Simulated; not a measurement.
The geometry has C3v symmetry (within 0.05 Å) and had no frequency check at the DFT level, so a distortion to lower symmetry isn't ruled out.

B3LYP has the VWN-RPA correlation part, as in Gaussian. 

Cartesian coordinates (Å):
```xyz
26

Si    -0.1101    -0.1103    -0.1104
Si    -0.1280    -2.0173    -2.2576
Si    -2.2594    -0.1290    -2.0152
Si    -2.0155    -2.2590    -0.1256
O      0.7481    -1.0168    -1.2431
O     -1.2435     0.7476    -1.0165
O     -1.0156    -1.2427     0.7492
O     -3.0123    -1.2497    -1.0203
O     -1.0219    -3.0130    -1.2467
O     -1.2497    -1.0240    -3.0113
H      0.7079    -2.7604    -3.2033
H     -3.2056     0.7066    -2.7580
H     -2.7577    -3.2044     0.7115
C      0.9612     0.9617     0.9601
C      1.7253     1.9463     0.0547
C      1.9463     0.0572     1.7247
C      0.0561     1.7262     1.9447
H      2.3722     2.5969     0.6681
H      2.3664     1.4173    -0.6679
H      1.0366     2.5924    -0.5121
H      2.5924    -0.5099     1.0363
H      1.4176    -0.6651     2.3664
H      2.5968     0.6713     2.3710
H     -0.5106     1.0376     2.5911
H     -0.6666     2.3671     1.4155
H      0.6696     2.3733     2.5950
```
Charge 0, spin multiplicity 1.

Task: Estimate the total energy, dipole moment and HOMO–LUMO gap that B3LYP-D3(BJ)/def2-SVP returns for this input.

Result: 
total energy: -1768.8414 Ha
dipole moment: 1.16 D
HOMO–LUMO gap: 9.07 eV
